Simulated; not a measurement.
Mulliken charges of C2H3NOSe (`[SeH]C1=NCO1`) from r2SCAN/def2-TZVPP (PBE0-D4/def2-TZVP geometry).

```tsv
atom	x (Å)	y (Å)	z (Å)	charge (e)
Se1	0.077	1.955	1.470	0.037
C2	0.228	0.420	0.392	0.207
N3	1.205	-0.380	0.177	-0.373
C4	0.250	-1.058	-0.692	0.262
O5	-0.788	-0.071	-0.362	-0.323
H6	-1.323	2.154	1.076	0.069
H7	-0.048	-2.054	-0.361	0.060
H8	0.490	-1.022	-1.756	0.060
```

Question: By hand: the dipole of these point charges (1 e Å = 4.8032 D).

Answer: Σ q r = (-0.144, 0.011, -0.048) e Å, of length 0.152 e Å = 0.73 D.

Question: How does the dipole of the full density compare? (Best estimate.)

Answer: The calculation gave: (-0.326, -0.006, -0.130) e Å, 1.69 D; the point charges give 0.43 times that, at 6° from its direction.

Point charges leave out the atoms' own dipoles, such as those of lone pairs, and Mulliken's split depends on the basis, so the two needn't agree.

Wall-clock times of runs on this molecule (8 atoms): PBE0-D4/def2-TZVPP single point, 2.7 s; PBE0-D4/def2-TZVP relaxation, 24 s. They ran on 4 threads of Arm Neoverse V1. The hosts were shared with other jobs. The program was a development build.
